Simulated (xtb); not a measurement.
Someone meant to run GFN2-xTB (xtb) on F4Ti, triplet, at a GFN2-xTB geometry (such geometries of metal compounds can be far from the true shape) (the triplet is an excited state: d0 TiF4 has a closed-shell singlet ground state), atoms displaced at random by about 0.06 Å a coordinate.

Here is a job for xtb.
```
$ xtb mol.xyz --gfn 2 --chrg 0 --uhf 2 --opt --iterations 3 --json

# file mol.xyz
5

Ti    -0.00482288    -0.11035847    -0.14253770
F      1.20329731     0.34321168    -1.13841908
F      1.05796666    -0.49413893     1.21631303
F     -1.25710626    -0.41150006    -1.23154603
F     -1.13461922     0.80922070     1.21326721
```

It wrote (shortened):

```
   1    -20.6880649 -0.206881E+02  0.776E+00    1.16       0.0  T
   2    -20.5929829  0.950821E-01  0.535E+00    1.11       1.0  T
   3    -20.6968311 -0.103848E+00  0.472E+00    1.07       1.0  T

   *** convergence criteria cannot be satisfied within 3 iterations ***

         #    Occupation            Energy/Eh            Energy/eV
      -------------------------------------------------------------
         1        2.0000           -0.9590768             -26.0978
       ...           ...                  ...                  ...
        11        2.0000           -0.5232688             -14.2389
        12        2.0000           -0.5174783             -14.0813
        13        1.9996           -0.5125774             -13.9479
        14        1.9944           -0.5099590             -13.8767
        15        1.8345           -0.5065820             -13.7848
        16        1.1715           -0.5035490             -13.7023
ERROR STOP

Error termination. Backtrace:
        17        1.0000           -0.3503753              -9.5342 (HOMO)
        18                         -0.3111594              -8.4671 (LUMO)
        19                         -0.3031674              -8.2496
        20                         -0.2886675              -7.8550
        21                         -0.1885530              -5.1308
        22                          0.0933054               2.5390
       ...                                ...                  ...
        25                          0.5506991              14.9853
      -------------------------------------------------------------
                  HL-Gap            0.0392159 Eh            1.0671 eV
             Fermi-level           -0.4179063 Eh          -11.3718 eV

 transition dipole moment (au) for excitation:          16          17
     X       Y       Z
  -0.0665   0.0577   0.0910  total (au/Debye):    0.127   0.322
 dE (eV)             :    4.168
 oscillator strength :  0.23153E-02

########################################################################
[ERROR] Program stopped due to fatal error
-3- Single point calculation terminated
-2- xtb_calculator_singlepoint: Electronic structure method terminated
-1- scf: Self consistent charge iterator did not converge
########################################################################

abnormal termination of xtb
```

Task: What went wrong, and how is it mended?

Result: --iterations 3 is too few SCF cycles. The run doesn't converge: `-1- scf: Self consistent charge iterator did not converge`. Mend: leave the default.
```diff
-$ xtb mol.xyz --gfn 2 --chrg 0 --uhf 2 --opt --iterations 3 --json
+$ xtb mol.xyz --gfn 2 --chrg 0 --uhf 2 --opt --json
```
The mended run converges to -20.71299 Eh for the optimised triplet.
